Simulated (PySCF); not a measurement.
Löwdin shares of the frontier orbitals

Compound: C6H4ClF.
Atom-mapped SMILES: `[F:1][c:2]1[cH:3][cH:4][c:5]([Cl:6])[cH:7][cH:8]1` (hydrogens: H9 on C3; H10 on C4; H11 on C7; H12 on C8)

Cartesian coordinates in Å at the GFN2-xTB level; atoms count from 1:
```
atom  x, y, z in Å
F1    -2.7386    0.1222   -0.0773
C2    -1.3931    0.0622   -0.0402
C3    -0.6689    1.2407   -0.0033
C4     0.7121    1.1766    0.0339
C5     1.3404   -0.0600    0.0332
Cl6    3.0650   -0.1371    0.0790
C7     0.6056   -1.2357   -0.0031
C8    -0.7756   -1.1761   -0.0392
H9    -1.1832    2.1884   -0.0048
H10    1.2988    2.0806    0.0637
H11    1.1104   -2.1885   -0.0014
H12   -1.3716   -2.0741   -0.0666
```

Theory: PySCF, TDDFT CAM-B3LYP/def2-SVPD, vertical, gas phase, core orbitals frozen in the response.

Kohn–Sham orbitals with the atoms that hold most of them (Löwdin shares over 4%, at most four atoms; ? is withheld):

```tsv
orbital	ε (eV)	atoms
HOMO-3	-11.13	Cl6 49%, C5 9%, C2 9%, F1 8%
HOMO-2	-10.58	Cl6 80%, C5 9%
HOMO-1	-9.35	C3 20%, C8 20%, C7 20%, C4 20%
HOMO	?	?
LUMO	0.14	?
LUMO+1	0.43	C5 22%, C2 20%, C4 11%, C7 11%
LUMO+2	1.28	Cl6 30%, C3 8%, C8 8%, H10 8%
```

**Question.** Which atoms hold the HOMO, and with what shares?

**Answer.** Cl6 (bonded to C) 22%; C5 (bonded to 2 C and Cl) 20%; C2 (bonded to 2 C and F) 17%; F1 (bonded to C) 8%. By element: carbon 36% or more, chlorine 22%, fluorine 8%.

**Question.** Which atoms hold the LUMO, and with what shares?

**Answer.** C7 (bonded to 2 C and H) 18%; C4 (bonded to 2 C and H) 18%; C3 (bonded to 2 C and H) 18%; C8 (bonded to 2 C and H) 18%.

**Question.** What is the HOMO energy, and the HOMO–LUMO gap?

**Answer.** ε(HOMO) = -8.42 eV; the gap is 8.56 eV (0.3145 hartree).

**Question.** The HOMO–LUMO gap is 8.56 eV. Where does the response calculation put the lowest singlet, and from which orbitals?

**Answer.** S1 is at 5.24 eV (f = 0.018), 3.32 eV below the gap, made of HOMO→LUMO (78%), HOMO-1→LUMO+1 (21%). 

**Question.** Give energy, strength and leading configuration of S1, S2, S4 and S5, and follow the Löwdin shares of the leading atoms from the occupied to the empty orbital.

**Answer.** 
- S1 (5.24 eV, f 0.018), HOMO→LUMO (78%): Cl6 22% → at most 19%, C5 20% → at most 19%, C7 at most 9% → 18%, C4 at most 9% → 18%
- S2 (5.99 eV, f 0.089), HOMO→LUMO+1 (78%): Cl6 22% → at most 11%, C5 20% → 22%, C2 17% → 20%
- S4 (7.01 eV, f 0.635), HOMO-1→LUMO (76%): C3 20% → 18%, C8 20% → 18%, C7 20% → 18%, C4 20% → 18%
- S5 (7.05 eV, f 0.388), HOMO-1→LUMO+1 (74%): C3 20% → at most 11%, C8 20% → at most 11%, C5 at most 20% → 22%, C2 at most 20% → 20%

Löwdin shares depend on the basis, the more so with diffuse functions.

The TDDFT CAM-B3LYP/def2-SVPD run behind this (12 atoms in its input) needed 36 s (wall time) on one thread (processor not recorded).
